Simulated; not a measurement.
Reactions of `B[SiH2]C#N`.

Computed with an electronic-structure code on PBE0-D4/def2-TZVP structures; ΔE is electronic, products minus reactants. CCSD(T)/CBS adds triple-zeta CCSD(T) − MP2 to the extrapolated MP2 energy (def2 sets, frozen cores). This one scheme is used for every species. DFT in def2-TZVPP. For Ga, Ge, Se outer-core shells are correlated without core-valence functions, which leaves a few kJ/mol of doubt a bond. Scalar relativity is left out up to krypton. Each species was taken in one conformer, which may not be the lowest.

```csv
reaction,CCSD(T)/CBS(def2) (kcal/mol)
`B[SiH2]C#N` + `C=O` → `B[SiH2]C=O` + `C#N`,?
`B[SiH2]C#N` + `O[SiH](S)Cl` → `BO[SiH](S)Cl` + `N#C[SiH3]`,-35.9
`B[SiH2]C#N` + `C[O][GaH2]` → `BOC` + `N#C[SiH2][GaH2]`,-28.5
`B[SiH2]C#N` + `FC([SiH3])Cl` → `N#C[SiH2]Cl` + `BC(F)[SiH3]`,-42.8
`B[SiH2]C#N` + `N[CH](O)[GeH3]` → `B[SiH2]C(N)O` + `N#[C][GeH3]`,?
`B[SiH2]C#N` + `[NH2][GeH3]` → `B[NH][GeH3]` + `N#C[SiH3]`,-40.1
`B[SiH2]C#N` + `C[Se][SiH2]O` → `B[SiH2][SiH2]O` + `C[Se]C#N`,31.6
`B[SiH2]C#N` + `C=C[NH][GeH3]` → `B[N]([GeH3])C=C` + `N#C[SiH3]`,-40.6
```

(1) Fill in the missing values. (An estimate is asked.)

Largest T1 diagnostic: 0.016, for `B[SiH2]C=O`.

## Answers

(1) The calculation gave: `B[SiH2]C#N` + `C=O` → `B[SiH2]C=O` + `C#N`: +14.5 kcal/mol; `B[SiH2]C#N` + `N[CH](O)[GeH3]` → `B[SiH2]C(N)O` + `N#[C][GeH3]`: +3.0 kcal/mol.

Wall-clock times of runs on species here (3 to 13 atoms): PBE0-D4/def2-TZVPP single point (23 runs), 0.3 to 9 s each on 2 to 4 threads, plus one NVIDIA H100 GPU for one of the runs; PBE0-D4/def2-TZVP vibrational analysis (18 runs), 3.6 s to 3.8 min each on 2 to 4 threads. They ran on various AMD EPYC and Arm Neoverse processors (where recorded). Some hosts and some GPUs were shared with other jobs. The program was a development build.
